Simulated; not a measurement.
All-electron atom: Rf IV in [Rn] 5f14 7s1.

All-electron calculation, scalar-relativistic Kohn-Sham, BLYP, spin-unpolarised, spherical densities, point nucleus. Program: a radial shooting solver on a logarithmic mesh with Libxc functionals.

Energy parts (hartree):
| part | energy |
|---|---|
| total | -38524.7160 |
| kinetic | 48613.3852 |
| electron-nucleus | -100472.3138 |
| Hartree | 13928.2987 |
| exchange-correlation | -594.0860 |

Orbitals (lengths in bohr, moments of r in powers of bohr; <r^-3> diverges for s and p1/2; r(90%) holds 90 % of the orbital's charge):
1s: occ. 2; eigenvalue (hartree) -5819.531; <r^2> 0.0001797; r(90%) 0.0211; <r^4> 9.730e-08
2s: occ. 2; eigenvalue (hartree) -1144.425; <r^2> 0.002643; r(90%) 0.0739; <r^4> 0.00001247
2p: occ. 6; eigenvalue (hartree) -898.1385; <r^2> 0.002577; r(90%) 0.0752; <r^-3> 81850; <r^4> 0.00001338
3s: occ. 2; eigenvalue (hartree) -300.5633; <r^2> 0.01705; r(90%) 0.180; <r^4> 0.0004404
3p: occ. 6; eigenvalue (hartree) -234.1334; <r^2> 0.01949; r(90%) 0.194; <r^-3> 20870; <r^4> 0.0005949
3d: occ. 10; eigenvalue (hartree) -188.0563; <r^2> 0.01645; r(90%) 0.184; <r^-3> 2028; <r^4> 0.0004698
4s: occ. 2; eigenvalue (hartree) -82.66155; <r^2> 0.07683; r(90%) 0.373; <r^4> 0.008411
4p: occ. 6; eigenvalue (hartree) -61.13272; <r^2> 0.09388; r(90%) 0.414; <r^-3> 5846; <r^4> 0.01275
4d: occ. 10; eigenvalue (hartree) -43.57238; <r^2> 0.1013; r(90%) 0.437; <r^-3> 529.7; <r^4> 0.01557
4f: occ. 14; eigenvalue (hartree) -26.27779; <r^2> 0.09408; r(90%) 0.436; <r^-3> 123.3; <r^4> 0.01513
5s: occ. 2; eigenvalue (hartree) -20.37942; <r^2> 0.3070; r(90%) 0.738; <r^4> 0.1312
5p: occ. 6; eigenvalue (hartree) -13.39837; <r^2> 0.4037; r(90%) 0.851; <r^-3> 1563; <r^4> 0.2310
5d: occ. 10; eigenvalue (hartree) -7.26277; <r^2> 0.5375; r(90%) 0.997; <r^-3> 120.5; <r^4> 0.4316
6s: occ. 2; eigenvalue (hartree) -3.89369; <r^2> 1.438; r(90%) 1.61; <r^4> 2.953
6p: occ. 6; eigenvalue (hartree) -2.24819; <r^2> 2.313; r(90%) 2.07; <r^-3> 248.3; <r^4> 7.918
5f: occ. 14; eigenvalue (hartree) -1.67684; <r^2> 1.046; r(90%) 1.46; <r^-3> 16.45; <r^4> 2.120
7s: occ. 1; eigenvalue (hartree) -1.03699; <r^2> 8.091; r(90%) 3.82; <r^4> 92.37

The highest occupied level is 7s at -28.218 eV. Summed over all electrons, <r^2> = 51.28 bohr^2, which gives a Langevin (diamagnetic) susceptibility term of -40.6 x 10^-6 cm^3/mol.

Run time: the run behind this took 0.27 s on one thread (processor not recorded).
